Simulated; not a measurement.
Reaction (atomization): `[SiH3][CH2][Ga]1[CH2][NH]1` → 2 C• + Ga• + 8 H• + N• + Si•

Isolated molecules relaxed with PBE0-D4/def2-TZVP; ΔE leaves out vibrations. CCSD(T)/CBS adds triple-zeta CCSD(T) − MP2 to the extrapolated MP2 energy (def2 sets, frozen cores). This one scheme is used for every species, atoms too. Functionals use def2-TZVPP. B3LYP here is the variant with VWN-RPA as its local correlation; programs differ in this. Open shells (•) are unrestricted, without spin–orbit coupling. Spin–orbit coupling would lower the free atoms: a little for C, Si; clearly for Ga. Bonds to Ga are less sure, by a few kJ/mol each and by 10 to 20 or more in all where they break to atoms, as the def2 sets lack core-valence functions. Scalar relativity is left out up to krypton. One conformer a species, not always the lowest.

`[SiH3][CH2][Ga]1[CH2][NH]1`:

```xyz
13

Si    0.362   -0.736   -2.199
C     0.644   -1.292   -0.433
Ga    0.154    0.060    0.866
C    -0.165    1.481    2.162
N    -1.335    0.857    1.504
H     0.825   -1.770   -3.163
H     1.114    0.520   -2.466
H    -1.083   -0.479   -2.428
H     0.027   -2.173   -0.230
H     1.691   -1.568   -0.287
H    -0.054    1.312    3.235
H     0.070    2.515    1.896
H    -2.252    1.272    1.543
```

| level | ΔE (kcal/mol) | difference from CCSD(T)/CBS |
| --- | --- | --- |
| r2SCAN-D4 | 1026.3 | -1.8 |
| PBE0-D4 | 1024.6 | -3.5 |
| B3LYP-D4 | 1022.2 | -5.9 |
| ωB97M-V | 1025.4 | -2.7 |
| B2PLYP | 1012.1 | -16.0 |
| PBE | 1033.0 | 4.9 |
| r2SCAN | 1024.7 | -3.4 |
| B3LYP | 1011.4 | -16.7 |
| MP2/def2-TZVPP | 1011.2 | -16.9 |
| SCS-MP2/def2-TZVPP | 1010.9 | -17.2 |
| CCSD/def2-TZVPP | 985.1 | -43.0 |
| CCSD(T)/def2-TZVPP | 1001.2 | -26.9 |
| MP2/def2-QZVPP | 1027.1 | -1.0 |
| SCS-MP2/def2-QZVPP | 1029.2 | 1.1 |
| HF/CBS(def2) | 726.8 | -301.3 |
| MP2/CBS(def2) | 1038.1 | 10.0 |
| CCSD(T)/CBS | 1028.1 | 0 |

Largest T1 diagnostic among the species: 0.015.

In def2-TZVPP, CCSD(T) changes the Hartree–Fock value by +276.0 kcal/mol (the triples alone add +16.1 kcal/mol) and MP2 changes it by +286.0 kcal/mol; breaking electron pairs costs correlation energy, which Hartree–Fock lacks. From PBE to PBE0 (25 % exact exchange), in def2-TZVPP and without D4, ΔE moves by −14.1 kcal/mol: exact exchange takes away binding that semilocal exchange gives to molecules.

For atomizations the MP2-based limit and the directly extrapolated one differ by several kJ/mol either way, and by 10 to 25 for some Ge, Se and Sn compounds, so smaller differences from it don't rank the levels.

Wall-clock times of runs on species here (13 atoms): r2SCAN-D4/def2-TZVPP single point, 3.3 s; PBE0-D4/def2-TZVPP single point, 3.9 s; wB97M-V/def2-TZVPP single point, 4.3 s; MP2/def2-QZVPP single point, 5.5 s; B3LYP-D4/def2-TZVPP single point, 6.5 s; PBE0-D4/def2-TZVP relaxation, 70 s. They ran on one NVIDIA H100 GPU, with 2 threads of AMD EPYC 7R13. The hosts and some GPUs were shared, so the times are rough. The program was a development build.
